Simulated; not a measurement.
Program: an electronic-structure code. Geometries: PBE0-D4/def2-TZVP. ΔE: electronic, gas phase. CCSD(T)/CBS adds triple-zeta CCSD(T) − MP2 to the extrapolated MP2 energy (def2 sets, frozen cores). This one scheme is used for every species. DFT in def2-TZVPP. Triplets are unrestricted, without spin–orbit coupling. def2 core potentials past Kr. For Sn outer-core shells are correlated without core-valence functions, which leaves a few kJ/mol of doubt a bond. One conformer a species, not always the lowest.

`C=[CH][SnH2][CH3]` → `C=[CH][SnH3]` + `[CH2]` (triplet)  (formal loss of a carbene)

`C=[CH][SnH2][CH3]`:

Z-matrix (Å, degrees):
```
Sn
C 1 2.129
C 1 2.139 2 108.1
H 1 1.713 2 109.8 3 120.7
H 1 1.713 2 109.8 3 -120.7
C 2 1.328 1 122.4 3 -0.4
H 2 1.088 1 119.0 3 179.7
H 3 1.090 1 110.1 2 60.1
H 3 1.090 1 110.0 2 180.0
H 3 1.090 1 110.1 2 -60.1
H 6 1.087 2 122.3 1 0.0
H 6 1.088 2 122.0 1 -180.0
```

`C=[CH][SnH3]`:

```xyz
9

C     1.098   -0.603    1.087
C     0.035    0.154    0.841
Sn   -0.794    0.368   -1.103
H     1.608   -1.160    0.306
H     1.512   -0.703    2.088
H    -0.430    0.687    1.668
H    -2.419   -0.159   -1.123
H     0.140   -0.586   -2.168
H    -0.751    2.003   -1.597
```

`[CH2]` (triplet):

```xyz
3

C    -0.051    0.216    0.164
H     0.267   -0.655    0.715
H    -0.216    0.439   -0.879
```

CCSD(T)/CBS gives +111.9 kcal/mol.

Another level gave +73.6 kcal/mol. Which?
A. MP2/def2-TZVPP
B. r2SCAN0-D4/def2-TZVPP
C. HF/def2-TZVPP
D. CAM-B3LYP-D4/def2-TZVPP

C. HF/def2-TZVPP 73.6, MP2/def2-TZVPP 112.2, r2SCAN0-D4 103.6, CAM-B3LYP-D4 108.7 kcal/mol.

Largest T1 diagnostic among the species: 0.013.

From PBE to PBE0 (25 % exact exchange), in def2-TZVPP and without D4, ΔE moves by −2.0 kcal/mol. The D4 term adds +2.5 kcal/mol with B3LYP and +1.4 kcal/mol with PBE0; it sums over pairs of atoms, weighted by their polarisabilities, and B3LYP, whose exchange is more repulsive, gets the larger term.

B3LYP here is the variant with VWN-RPA as its local correlation; programs differ in this.

CCSD(T)/CBS has its own doubt, a few kJ/mol and more with outer-core shells, so smaller differences from it don't rank the levels.

Wall-clock times of runs on species here (3 to 12 atoms): PBE0-D4/def2-TZVPP single point (3 runs), 0.5 to 2 s each; CAM-B3LYP-D4/def2-TZVPP single point (3 runs), 0.51 to 2.3 s each; r2SCAN0-D4/def2-TZVPP single point (3 runs), 0.81 to 3 s each; PBE0-D4/def2-TZVP relaxation (3 runs), 2.4 to 16 s each; CCSD(T)/def2-TZVPP single point (3 runs), 1 to 96 s each; PBE0-D4/def2-TZVP vibrational analysis (3 runs), 1.9 s to 1.9 min each. They ran on 2 to 4 threads of AMD EPYC 7R13 or Intel Xeon Platinum 8581C (where recorded). Some hosts were shared, so the times are rough. The program was a development build.
